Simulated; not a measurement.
Reactions of `N[Si]1([AlH2])CO1`.

Isolated molecules relaxed with PBE0-D4/def2-TZVP; ΔE leaves out vibrations. CBS: MP2 limit from def2 TZ/QZ plus the TZ coupled-cluster correction, frozen cores. This one scheme is used for every species. Functionals use def2-TZVPP. def2 core potentials past Kr. For Ge, I outer-core shells are correlated without core-valence functions, which leaves a few kJ/mol of doubt a bond. Scalar relativity is left out up to krypton. One conformer a species, not always the lowest. Close contacts that the SMILES don't draw, and that count in the energies: Al···S 2.52 Å in `C[SiH](S)[SiH2][AlH2]`.

| reaction | PBE-D4 (kcal/mol) | HF/CBS(def2) (kcal/mol) | CCSD(T)/CBS(def2) (kcal/mol) |
| --- | --- | --- | --- |
| `N[Si]1([AlH2])CO1` + `[F][GeH2][I]` → `[F][GeH2][AlH2]` + `N[Si]1(I)CO1` | -3.7 | -4.8 | -6.2 |
| `N[Si]1([AlH2])CO1` + `C[SiH](S)[SiH2]Cl` → `C[SiH](S)[SiH2][AlH2]` + `N[Si]1(Cl)CO1` | -16.3 | -9.3 | -15.3 |
| `N[Si]1([AlH2])CO1` + `OCBF` → `OC[BH][AlH2]` + `N[Si]1(F)CO1` | 12.7 | 5.1 | 8.2 |
| `N[Si]1([AlH2])CO1` + `OBCCl` → `OB[CH2][AlH2]` + `N[Si]1(Cl)CO1` | -37.9 | -45.5 | -43.1 |
| `N[Si]1([AlH2])CO1` + `CB(F)[SiH2]F` → `N[Si]1(F)CO1` + `CB(F)[SiH2][AlH2]` | -7.9 | -8.1 | -8.4 |

Largest T1 diagnostic: 0.014, for `N[Si]1([AlH2])CO1`.

Wall times of runs on species here (5 to 14 atoms): PBE-D4/def2-TZVPP single point (14 runs), 1.4 to 3.8 s each; PBE0-D4/def2-TZVP vibrational analysis (8 runs), 77 s to 4.5 min each. They ran on 2 to 4 threads of various AMD EPYC, Arm Neoverse and Intel Xeon processors (where recorded). Some hosts were shared, so the times are rough. The program was a development build.
